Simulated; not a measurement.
The program was given this input:
Input:
```yaml
crystal:
  periodic: [false, false, false]
  atoms:
    - {symbol: C, position_ang: [-1.39570971, 0.14320355, 0.06747928]}
    - {symbol: C, position_ang: [0.05945850, -0.01483349, -0.01819422]}
    - {symbol: O, position_ang: [0.54848620, -0.53355710, -1.06388824]}
    - {symbol: O, position_ang: [0.86748398, 0.34875759, 0.91255762]}
    - {symbol: H, position_ang: [-1.65979534, 1.20213003, 0.13754680]}
    - {symbol: H, position_ang: [-1.87942432, -0.28228953, -0.80945305]}
    - {symbol: H, position_ang: [-1.78832724, -0.33509193, 0.96785289]}
    - {symbol: H, position_ang: [1.52455054, -0.62526117, -1.09983415]}
    - {symbol: H, position_ang: [0.49274207, 0.74868836, 1.71882199]}
basis:
  gaussian:
    orbitals: STO-3G
total_charge: 1
magnetization: {spin_polarized: false}
correlation: {method: ccsd_t, electrons: outside_noble_gas}
accuracy: high
```

Problem. Estimate the T1 diagnostic that CCSD(T)/STO-3G run with an electronic-structure code returns for this input.

Solution. 0.017

Problem. Estimate the number of basis functions that CCSD(T)/STO-3G returns for this input.

Solution. 25

Problem. What is the computed coupled-cluster correlation energy (without the perturbative part) (CCSD(T)/STO-3G)?

Solution. -0.2393 Eh

Problem. Estimate the MP2 correlation energy that CCSD(T)/STO-3G returns for this input.

Solution. -0.1979 Eh

Problem. Estimate the total energy that CCSD(T)/STO-3G returns for this input.

Solution. -225.4487 Eh
